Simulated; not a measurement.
Reactions of AlH$_{6}$NSiTe, SMILES `[NH2][AlH][SiH2][TeH]`.

Gas-phase electronic energies from the program, PBE0-D4/def2-TZVP geometries. CCSD(T)/CBS adds triple-zeta CCSD(T) − MP2 to the extrapolated MP2 energy (def2 sets, frozen cores). This one scheme is used for every species. DFT in def2-TZVPP. Elements past krypton have def2 core potentials. For As, Se, Te outer-core shells are correlated without core-valence functions, which leaves a few kJ/mol of doubt a bond. Scalar relativity is left out up to krypton. One conformer a species, not always the lowest.

```
                                                                                  reaction  B2PLYP (kJ/mol)  HF/CBS(def2) (kJ/mol)  ωB97M-V (kJ/mol)
                          `[NH2][AlH][SiH2][TeH]` + `CC` → `CC[SiH2][TeH]` + `[NH2][AlH2]`               21                     16                13
                     `[NH2][AlH][SiH2][TeH]` + `OC=S` → `OC(=S)[TeH]` + `[NH2][AlH][SiH3]`               93                    111               100
                 `[NH2][AlH][SiH2][TeH]` + `FC1C=N1` → `FC1N=C1[TeH]` + `[NH2][AlH][SiH3]`               70                     81                78
                     `[NH2][AlH][SiH2][TeH]` + CH₃NH₂ → `C[SiH2][TeH]` + `[NH2][AlH][NH2]`             -162                   -167              -165
   `[NH2][AlH][SiH2][TeH]` + `O[SiH2][SiH3]` → `[NH2][AlH][O][SiH2][SiH3]` + `[SiH3][TeH]`             -154                   -175              -152
                  `[NH2][AlH][SiH2][TeH]` + `N[AsH2]` → `N[AsH][TeH]` + `[NH2][AlH][SiH3]`               -4                      1                 2
`[NH2][AlH][SiH2][TeH]` + `[AlH2][NH][SiH3]` → `[SiH3][NH][AlH][TeH]` + `[NH2][AlH][SiH3]`              -53                    -57               -50
                 `[NH2][AlH][SiH2][TeH]` + `FC(F)F` → `FC(F)(F)[TeH]` + `[NH2][AlH][SiH3]`              129                    143               126
                       `[NH2][AlH][SiH2][TeH]` + H₂Se → `[SeH][SiH2][TeH]` + `[NH2][AlH2]`              -48                    -55               -50
                         `[NH2][AlH][SiH2][TeH]` + `BCl` → `ClB[TeH]` + `[NH2][AlH][SiH3]`                2                     14                 6
```

Problem. Give the CCSD(T)/CBS values in the same order. (Best estimate.)

Solution. The program gave: 20, 97, 79, -160, -147, 3, -53, 135, -47, 5 kJ/mol.

Largest T1 diagnostic: 0.018, for `OC=S`.

Wall times of runs on species here (3 to 13 atoms): PBE0-D4/def2-TZVPP single point (25 runs), 0.55 to 4.5 s each on 2 to 4 threads; B97M-V/def2-TZVPP single point (21 runs), 1.7 to 14 s each on 2 to 4 threads; wB97M-V/def2-TZVPP single point (25 runs), 1.8 to 17 s each on 2 to 4 threads; PBE0-D4/def2-TZVP relaxation (25 runs), 2.7 to 81 s each on 2 to 4 threads; CCSD(T)/def2-TZVPP single point (25 runs), 1.1 s to 4.4 min each on 2 to 4 threads, plus one NVIDIA H100 GPU for one of the runs; PBE0-D4/def2-TZVP vibrational analysis (21 runs), 3.1 s to 2.2 min each on 2 to 4 threads. They ran on various AMD EPYC, Arm Neoverse and Intel Xeon processors (where recorded). Some hosts and some GPUs were shared with other jobs. The program was a development build.
